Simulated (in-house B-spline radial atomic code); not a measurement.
Inner levels of tennessine as electrons are removed. A shift is the extra binding of the orbital against the neutral atom ([Rn] 5f14 6d10 7s2 7p1/2(2) 7p3/2(3)). The density at the nucleus is averaged over the nuclear charge. Computed with an all-electron radial atomic-structure program (B-spline basis): Dirac-Hartree-Fock, jj configuration that fills j = l - 1/2 first, finite nuclei.

For ions that NIST doesn't list, the configuration is carried over from the isoelectronic series.

A number in brackets counts the electrons of a j subshell.

```json
{"ion": "Ts95+", "configuration": "[Ar] 3d3/2(4)", "shift of 3s1/2 (eV)": "8073.79", "shift of 1s1/2 (eV)": "9135.67", "shift of 2p1/2 (eV)": "8963.89", "radius of 3s1/2 (bohr)": "0.095321", "radius of 1s1/2 (bohr)": "0.0089844", "radius of 2p1/2 (bohr)": "0.027941", "Σ<r²> (bohr²)": "0.14984", "change of density at nucleus (bohr⁻³)": "-718106"}
{"ion": "Ts96+", "configuration": "[Ar] 3d3/2(3)", "shift of 3s1/2 (eV)": "8316.72", "shift of 1s1/2 (eV)": "9469.44", "shift of 2p1/2 (eV)": "9285.92", "radius of 3s1/2 (bohr)": "0.095066", "radius of 1s1/2 (bohr)": "0.0089844", "radius of 2p1/2 (bohr)": "0.027924", "Σ<r²> (bohr²)": "0.13885", "change of density at nucleus (bohr⁻³)": "-696604"}
{"ion": "Ts97+", "configuration": "[Ar] 3d3/2(2)", "shift of 3s1/2 (eV)": "8561.09", "shift of 1s1/2 (eV)": "9806.12", "shift of 2p1/2 (eV)": "9610.51", "radius of 3s1/2 (bohr)": "0.09481", "radius of 1s1/2 (bohr)": "0.0089845", "radius of 2p1/2 (bohr)": "0.027906", "Σ<r²> (bohr²)": "0.12806", "change of density at nucleus (bohr⁻³)": "-674831"}
{"ion": "Ts98+", "configuration": "[Ar] 3d3/2(1)", "shift of 3s1/2 (eV)": "8806.9", "shift of 1s1/2 (eV)": "10145.7", "shift of 2p1/2 (eV)": "9937.67", "radius of 3s1/2 (bohr)": "0.094555", "radius of 1s1/2 (bohr)": "0.0089845", "radius of 2p1/2 (bohr)": "0.027887", "Σ<r²> (bohr²)": "0.11747", "change of density at nucleus (bohr⁻³)": "-652784"}
{"ion": "Ts99+", "configuration": "[Ne] 3s2 3p6", "shift of 3s1/2 (eV)": "9054.16", "shift of 1s1/2 (eV)": "10488.2", "shift of 2p1/2 (eV)": "10267.4", "radius of 3s1/2 (bohr)": "0.0943", "radius of 1s1/2 (bohr)": "0.0089845", "radius of 2p1/2 (bohr)": "0.027869", "Σ<r²> (bohr²)": "0.10708", "change of density at nucleus (bohr⁻³)": "-630461"}
{"ion": "Ts100+", "configuration": "[Ne] 3s2 3p1/2(2) 3p3/2(3)", "shift of 3s1/2 (eV)": "9268.75", "shift of 1s1/2 (eV)": "10829.4", "shift of 2p1/2 (eV)": "10581.2", "radius of 3s1/2 (bohr)": "0.094088", "radius of 1s1/2 (bohr)": "0.0089838", "radius of 2p1/2 (bohr)": "0.027849", "Σ<r²> (bohr²)": "0.092992", "change of density at nucleus (bohr⁻³)": "-604564"}
{"ion": "Ts101+", "configuration": "[Ne] 3s2 3p1/2(2) 3p3/2(2)", "shift of 3s1/2 (eV)": "9484.28", "shift of 1s1/2 (eV)": "11172.8", "shift of 2p1/2 (eV)": "10896.9", "radius of 3s1/2 (bohr)": "0.093876", "radius of 1s1/2 (bohr)": "0.0089831", "radius of 2p1/2 (bohr)": "0.02783", "Σ<r²> (bohr²)": "0.079078", "change of density at nucleus (bohr⁻³)": "-578432"}
{"ion": "Ts102+", "configuration": "[Ne] 3s2 3p1/2(2) 3p3/2(1)", "shift of 3s1/2 (eV)": "?", "shift of 1s1/2 (eV)": "?", "shift of 2p1/2 (eV)": "?", "radius of 3s1/2 (bohr)": "?", "radius of 1s1/2 (bohr)": "?", "radius of 2p1/2 (bohr)": "?", "Σ<r²> (bohr²)": "?", "change of density at nucleus (bohr⁻³)": "?"}
{"ion": "Ts103+", "configuration": "[Ne] 3s2 3p1/2(2)", "shift of 3s1/2 (eV)": "?", "shift of 1s1/2 (eV)": "?", "shift of 2p1/2 (eV)": "?", "radius of 3s1/2 (bohr)": "?", "radius of 1s1/2 (bohr)": "?", "radius of 2p1/2 (bohr)": "?", "Σ<r²> (bohr²)": "?", "change of density at nucleus (bohr⁻³)": "?"}
{"ion": "Ts104+", "configuration": "[Ne] 3s2 3p1/2(1)", "shift of 3s1/2 (eV)": "?", "shift of 1s1/2 (eV)": "?", "shift of 2p1/2 (eV)": "?", "radius of 3s1/2 (bohr)": "?", "radius of 1s1/2 (bohr)": "?", "radius of 2p1/2 (bohr)": "?", "Σ<r²> (bohr²)": "?", "change of density at nucleus (bohr⁻³)": "?"}
{"ion": "Ts105+", "configuration": "[Ne] 3s2", "shift of 3s1/2 (eV)": "10413.5", "shift of 1s1/2 (eV)": "12842.5", "shift of 2p1/2 (eV)": "12278.3", "radius of 3s1/2 (bohr)": "0.092939", "radius of 1s1/2 (bohr)": "0.0089768", "radius of 2p1/2 (bohr)": "0.02776", "Σ<r²> (bohr²)": "0.03413", "change of density at nucleus (bohr⁻³)": "-1.03088e+06"}
```

**Question.** Fill in the row of Ts102+.

**Answer.** shift of 3s1/2 (eV): 9700.76; shift of 1s1/2 (eV): 11518.5; shift of 2p1/2 (eV): 11214.5; radius of 3s1/2 (bohr): 0.093665; radius of 1s1/2 (bohr): 0.0089824; radius of 2p1/2 (bohr): 0.02781; Σ<r²> (bohr²): 0.065335; change of density at nucleus (bohr⁻³): -552060.

**Question.** Fill in the row of Ts103+.

**Answer.** shift of 3s1/2 (eV): 9918.2; shift of 1s1/2 (eV): 11866.4; shift of 2p1/2 (eV): 11534; radius of 3s1/2 (bohr): 0.093454; radius of 1s1/2 (bohr): 0.0089817; radius of 2p1/2 (bohr): 0.02779; Σ<r²> (bohr²): 0.05176; change of density at nucleus (bohr⁻³): -525451.

**Question.** Fill in the row of Ts104+.

**Answer.** shift of 3s1/2 (eV): 10165.2; shift of 1s1/2 (eV): 12352.5; shift of 2p1/2 (eV): 11904.9; radius of 3s1/2 (bohr): 0.093196; radius of 1s1/2 (bohr): 0.0089793; radius of 2p1/2 (bohr): 0.027788; Σ<r²> (bohr²): 0.042881; change of density at nucleus (bohr⁻³): -775797.

Time and hardware: 12 timed runs behind this needed 0.14 to 2.6 s of wall time each (median 0.28 s), on one thread (processor not recorded).
